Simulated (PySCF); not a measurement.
C₂H₆N, doublet, at a GFN2-xTB geometry; CCSD/6-31G in PySCF.

A correct input:

Here is a job for PySCF.
```python
from pyscf import gto, scf, cc

mol = gto.M(
    atom='''
C    -1.241027    0.218321    0.058090
C     0.041878   -0.527900    0.050800
N     1.227038    0.197028   -0.129007
H    -2.038419   -0.413925    0.444645
H    -1.163761    1.106736    0.686271
H    -1.541783    0.552528   -0.944774
H     0.062801   -1.528630   -0.347993
H     1.221493    1.093000    0.341349
H     2.065295   -0.331429    0.070216
''',
    basis='6-31g',
    charge=0,
    spin=1,
    verbose=4,
)

mf = scf.UHF(mol)
mf.kernel()

mycc = cc.CCSD(mf)
mycc.kernel()
print('E(CCSD) = %.10f' % mycc.e_tot)
```

It converges to -133.88732 Eh.

Edit:
```diff
     atom='''
-C    -1.241027    0.218321    0.058090
-C     0.041878   -0.527900    0.050800
-N     1.227038    0.197028   -0.129007
-H    -2.038419   -0.413925    0.444645
-H    -1.163761    1.106736    0.686271
-H    -1.541783    0.552528   -0.944774
-H     0.062801   -1.528630   -0.347993
-H     1.221493    1.093000    0.341349
-H     2.065295   -0.331429    0.070216
+C    -1.24102663    0.21832096    0.05808953
+C     0.04187806   -0.52789987    0.05079988
+N     1.22703780    0.19702767   -0.12900707
+H    -2,03841948   -0.41392474    0.44464473
+H    -1.16376074    1.10673607    0.68627095
+H    -1.54178267    0.55252764   -0.94477418
+H     0.06280098   -1.52863019   -0.34799316
+H     1.22149345    1.09300043    0.34134908
+H     2.06529520   -0.33142950    0.07021572
 ''',
```

Question: What does the program do after this edit?

Answer: A coordinate of atom 4 has a decimal comma. The run doesn't converge: `UCCSD not converged`.

Edit:
```diff
-mycc = cc.CCSD(mf)
+mycc = cc.CCSD(mf, frozen=6)
 mycc.kernel()
```

Question: What happens when this is run?

Answer: frozen was given the number of core electrons, but PySCF counts orbitals, so valence orbitals are frozen along with the 1s cores. The run ends without an error, but with the wrong result: -133.75169 Eh against -133.88732 Eh for the correct input (85.1 kcal/mol).

Edit:
```diff
     atom='''
-C    -1.241027    0.218321    0.058090
-C     0.041878   -0.527900    0.050800
-N     1.227038    0.197028   -0.129007
-H    -2.038419   -0.413925    0.444645
-H    -1.163761    1.106736    0.686271
-H    -1.541783    0.552528   -0.944774
-H     0.062801   -1.528630   -0.347993
-H     1.221493    1.093000    0.341349
-H     2.065295   -0.331429    0.070216
+C    -1.24102663    0.21832096    0.05808953
+C     0.04187806   -0.52789987    0.05079988
+N     1.22703780    0.19702767   -0.12900707
+H    -2.03841948   -0.41392474    0.44464473
+H    -1.22943675    0.35158323    0.15231674
+H    -1.54178267    0.55252764   -0.94477418
+H     0.06280098   -1.52863019   -0.34799316
+H     1.22149345    1.09300043    0.34134908
+H     2.06529520   -0.33142950    0.07021572
 ''',
```

Question: Predict the outcome of the edited job.

Answer: Atom 5 was placed far too close to atom 1. The run ends without an error, but with the wrong result: -123.93393 Eh against -133.88732 Eh for the correct input (9.95 Eh). Signs: nuclear repulsion 94.05 Eh in place of 76.51 Eh.

Edit:
```diff
     charge=0,
-    spin=1,
+    spin=2,
 )
```

Question: What does the program do after this edit?

Answer: spin was given the multiplicity 2S+1, but PySCF reads 2S. The program stops before any SCF cycle: `RuntimeError: Electron number 25 and spin 2 are not consistent`.
